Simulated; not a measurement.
Correlation energies from several functionals, in hartree. Species: Cr+ [Ar] 3d5; Th4+ [Rn]; Tc [Kr] 4d5 5s2. Calculated with a radial shooting solver on a logarithmic mesh with Libxc functionals: non-relativistic Kohn-Sham, LDA (Slater exchange, Perdew-Wang correlation), spin-polarised, spherical densities, point nucleus. Every spin shell is full or empty, so the densities are truly spherical. Functionals are evaluated on that one density, not self-consistently.

PW92: Cr+ -1.9205; Th4+ -9.2451; Tc -3.9376
VWN5: Cr+ -1.9303; Th4+ -9.2815; Tc -3.9556
Wigner: Cr+ -1.1107; Th4+ -4.6801; Tc -2.1833
PBE: Cr+ -0.97638; Th4+ -5.4533; Tc -2.1452
PBEsol: Cr+ -1.1259; Th4+ -6.0970; Tc -2.4441
PW91: Cr+ -1.0659; Th4+ -5.8530; Tc -2.3246
AM05: Cr+ -1.7604; Th4+ -8.7296; Tc -3.6543
OP (B88): Cr+ -0.96913; Th4+ -4.6816; Tc -2.0041
TPSS: Cr+ -0.97869; Th4+ -5.4508; Tc -2.1473
revTPSS: Cr+ -0.99661; Th4+ -5.4927; Tc -2.1781
Tao-Mo: Cr+ -0.91863; Th4+ -5.3378; Tc -2.0628

Cost: 3 timed runs behind this took 0.14 to 0.25 s of wall time each, on one thread (processor not recorded).
